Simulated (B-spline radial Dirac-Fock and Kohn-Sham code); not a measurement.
In the model described below, an M2 (3p1/2) vacancy in the Cf atom in the configuration [Rn] 5f10 7s2, lives for 0.042 fs, which corresponds to a natural width of 15.7 eV. Out of 1000 such holes, about 12 decay by emitting a photon, 868 by a Coster-Kronig transition that moves the hole within the M shell, and the rest by ordinary Auger emission. The strongest X-ray line is M2-N4 at 5358.3 eV, with 47 % of the radiative rate. The strongest electron group is M2-M4N7 near 1297 eV, with 27 % of the non-radiative rate. The Coster-Kronig yields by final subshell (the deeper hole where both stay in the shell) are M3 0.107, M4 0.651, M5 0.110. Independent-particle models tend to overestimate Coster-Kronig rates.

Level of theory: independent-particle radiative and Coulomb Auger rates from relativistic LDA hole-state orbitals, with Dirac-Fock energies; a radial finite-basis atomic code.

Values without a named source are computed, but for edge energies of neutral atoms, which are taken from tables.
